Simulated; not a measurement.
Species: Ho4+. Configuration: [Xe] 4f9. Calculated with a radial shooting solver on a logarithmic mesh with Libxc functionals: scalar-relativistic Kohn-Sham, SCAN, spin-unpolarised, spherical densities, finite nucleus; meta-GGA in the generalised Kohn-Sham scheme; Fermi nuclear charge, rms radius 5.2022 fm.

Normalised radial functions P(r) = r R(r), r in bohr:

```
   r/bohr * 4s, o 4p (the largest magnitude, 1.57, reaches the edge; | marks zero, & curves that meet)
 0.001298                             o  *
 0.001717                             o  *
 0.002254                             o   *
 0.002982                             o    *
 0.003914                             |o   *
 0.005179                             |o    *
 0.006798                             |o     *
 0.008995                             | o    *
  0.01181                             |  o   *
  0.01562                             |    &
   0.0205                             |  *  o
  0.02713                            *|       o
  0.03561                       *     |         o
  0.04712                   *         |          o
  0.06185                  *          |        o
  0.08183                      *      |  o
   0.1074                       o     |  *
   0.1421               o             |            *
   0.1865              o              |               *
   0.2468                       o     |     *
    0.324                *            |          o
   0.4286  *                          |                        o
   0.5626   *                         |                         o
   0.7444             *               |                o
   0.9771                       *     |       o
    1.293                            *| o
    1.697                             &
    2.245                             &
    2.947                             &
      3.9                             &
```

4s: eigenvalue -473.03 eV, 3 radial nodes at r = 0.0251, 0.100, 0.270 bohr, <r> = 0.517 bohr, 90 % of the charge inside 0.742 bohr. 4p: eigenvalue -364.09 eV, 2 radial nodes at r = 0.0903, 0.272 bohr, <r> = 0.548 bohr, 90 % of the charge inside 0.796 bohr.

Timing: the calculation behind this took 0.11 s of wall time on one thread (processor not recorded).
